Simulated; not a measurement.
Results of a calculation; reference values are marked as such.
Species: Hs. Configuration: [Rn] 5f13 6d7 7s2 (not the ground configuration).

Level of theory: Dirac Kohn-Sham, LDA (Slater exchange, Perdew-Wang correlation), spin-unpolarised, spherical densities, finite nucleus; open shells are shared between the two j in proportion to 2j + 1; Fermi nuclear charge, rms radius 5.97 fm (estimated from 0.836 A^(1/3) + 0.57 fm) (a radial shooting solver on a logarithmic mesh with Libxc functionals).

Energy parts (hartree):
part                        energy
total                  -42839.2555
kinetic                 58787.9904
electron-nucleus      -116453.2937
Hartree                 15457.6104
exchange-correlation     -631.5627

Orbitals (lengths in bohr, moments of r in powers of bohr; <r^-3> diverges for s and p1/2; r(max) is where P^2 peaks; r(90%) holds 90 % of the orbital's charge):
orbital     occ.  eigenvalue (hartree)       <r^4>    r(max)  <r^-3>  r(90%)
1s1/2          2             -6370.775   7.890e-08  0.005816       -  0.0199
2s1/2          2             -1271.782   9.712e-06   0.03717       -  0.0695
2p1/2          2             -1237.275   5.164e-06   0.02482       -  0.0590
2p3/2          4             -913.0643  0.00001386   0.03612   64310  0.0759
3s1/2          2             -337.1814   0.0003478    0.1064       -   0.169
3p1/2          2             -320.4336   0.0002828   0.09712       -   0.161
3p3/2          4             -242.7200   0.0005765    0.1191   17160   0.193
3d3/2          4             -216.2949   0.0003496   0.09030    3104   0.171
3d5/2          6             -202.3981   0.0004210   0.09580    2132   0.179
4s1/2          2             -94.22765    0.006597    0.2357       -   0.351
4p1/2          2             -86.13898    0.006404    0.2300       -   0.349
4p3/2          4             -64.32060     0.01188    0.2707    4936   0.407
4d3/2          4             -51.62938     0.01142    0.2567   867.6   0.405
4d5/2          6             -47.96978     0.01331    0.2675   575.4   0.421
4f5/2          6             -31.26312     0.01128    0.2197   154.6   0.405
4f7/2          8             -30.20301     0.01212    0.2243   141.0   0.412
5s1/2          2             -23.55863     0.09861    0.4718       -   0.687
5p1/2          2             -20.01892      0.1092    0.4774       -   0.706
5p3/2          4             -13.92386      0.2036    0.5554    1371   0.824
5d3/2          4              -8.74445      0.2811    0.5778   214.5   0.896
5d5/2          6              -7.86128      0.3322    0.6006   139.1   0.934
5f5/2    5.57143              -1.86513      0.8942    0.6614   25.80    1.19
5f7/2    7.42857              -1.69478      0.9965    0.6748   23.03    1.22
6s1/2          2              -3.97400       1.896    0.9510       -    1.44
6p1/2          2              -2.76487       2.660     1.006       -    1.57
6p3/2          4              -1.59529       6.092     1.204   244.4    1.93
6d3/2        2.8              -0.28043       33.36     1.500   20.61    2.92
6d5/2        4.2              -0.20068       51.11     1.599   11.94    3.24
7s1/2          2              -0.29927       113.6     2.313       -    4.02

The highest occupied level is 6d5/2 at -5.461 eV. Summed over all electrons, <r^2> = 83.29 bohr^2, which gives a Langevin (diamagnetic) susceptibility term of -66 x 10^-6 cm^3/mol. The electron density at the nucleus is 2.448e+07 e/bohr^3.

Run on one thread of a shared host, so times are rough (Arm Neoverse N1): 0.28 s of CPU time, 0.28 s wall, 15 iterations on 2440 mesh points.
